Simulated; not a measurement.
A structure relaxed at PBE0-D4/def2-TZVP, charge 0, multiplicity 1:

Cartesian coordinates in Å:
```
C 0.8314 2.0931 -0.5188
As 1.3904 0.2669 0.0232
Si 0.0938 0.1119 1.9874
Ga -0.2645 -0.9513 -1.2017
N -0.6878 -2.6937 -0.9882
Br -1.4669 0.1023 -2.8661
H 1.3465 2.8028 0.1288
H -0.2440 2.2460 -0.4532
H 1.1516 2.2527 -1.5477
H -1.3266 0.5137 1.7914
H 0.1386 -1.2927 2.4726
H 0.6886 1.0041 3.0187
H -0.2585 -3.2991 -0.3102
H -1.3926 -3.1566 -1.5362
```

Question: Give its formula and SMILES.

Answer: CH8AsBrGaNSi, `C[As]([SiH3])[Ga]([NH2])[Br]`.

Question: Point group (tolerance 0.08 Å, 0.16 Å for H)?

Answer: C1.

Question: Summarise the bond lengths by kind.

Answer: 1 × As–C 1.985 Å; 3 × C–H 1.088 to 1.090 Å; 1 × As–Si 2.359 Å; 1 × As–Ga 2.392 Å; 3 × H–Si 1.487 to 1.489 Å; 1 × Ga–N 1.806 Å; 1 × Br–Ga 2.308 Å; 2 × H–N 1.005 to 1.006 Å.

All numbers were calculated with an electronic-structure code.

Wall-clock time of a run on this molecule: PBE0-D4/def2-TZVP vibrational analysis, 2.4 min. It ran on one NVIDIA H100 GPU, with 2 threads of AMD EPYC 7R13. Shared host and GPU; development build.
